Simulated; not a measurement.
CH7BSi2, SMILES `[SiH3]B1C[SiH2]1`. Charge 0, multiplicity 1.

| atom | x (Å) | y (Å) | z (Å) |
| --- | --- | --- | --- |
| Si1 | -1.871 | 0.150 | -0.723 |
| B2 | 0.065 | 0.308 | -0.305 |
| C3 | 0.852 | 0.789 | 0.860 |
| Si4 | 1.524 | -0.892 | -0.065 |
| H5 | -2.312 | -1.270 | -0.617 |
| H6 | -2.745 | 0.975 | 0.158 |
| H7 | -2.098 | 0.584 | -2.131 |
| H8 | 1.892 | 1.128 | 0.814 |
| H9 | 0.394 | 1.089 | 1.800 |
| H10 | 2.961 | -0.584 | -0.237 |
| H11 | 1.339 | -2.276 | 0.446 |

Task: List the harmonic frequencies (cm⁻¹, unscaled) at PBE0-D4/def2-TZVP. (Best estimate.)

Result: the program gave: 73, 129, 175, 312, 425, 485, 559, 578, 591, 629, 675, 738, 866, 885, 928, 944, 945, 965, 1244, 1434, 2201, 2206, 2208, 2219, 2255, 3088, 3152.

Task: Is this a minimum?

Result: Yes, all 27 modes are real.

Task: Give the ideal-gas thermochemistry at 298.15 K and 1 bar (rigid rotor, harmonic oscillator; point group C1, symmetry number 1).

Result: Zero-point energy 184.9 kJ/mol; H(298) − E = 205.8 kJ/mol; entropy 340.7 J/(mol·K), of which translation 164.4, rotation 110.8, vibration 65.5; G(298) − E = 104.3 kJ/mol. Modes under 100 cm⁻¹ are hindered rotations or soft bends, so the harmonic entropy is rough.

Task: And at 400, 500, 600, 800 and 1000 K?

Result: 
| T (K) | H − E (kJ/mol) | S (J/mol/K) | G − E (kJ/mol) |
| --- | --- | --- | --- |
| 400 | 218.6 | 377.5 | 67.7 |
| 500 | 233.3 | 410.2 | 28.3 |
| 600 | 249.6 | 439.8 | -14.3 |
| 800 | 285.9 | 491.9 | -107.6 |
| 1000 | 325.9 | 536.4 | -210.5 |

Task: Rotational constants (cm⁻¹)?

Result: 0.3313, 0.07227, 0.06245.

Wall-clock times of runs on this molecule (11 atoms): PBE0-D4/def2-TZVP relaxation, 38 s; PBE0-D4/def2-TZVP vibrational analysis, 2.8 min. They ran on 2 threads of Arm Neoverse V2. The hosts were shared, so the times are rough. The program was a development build.
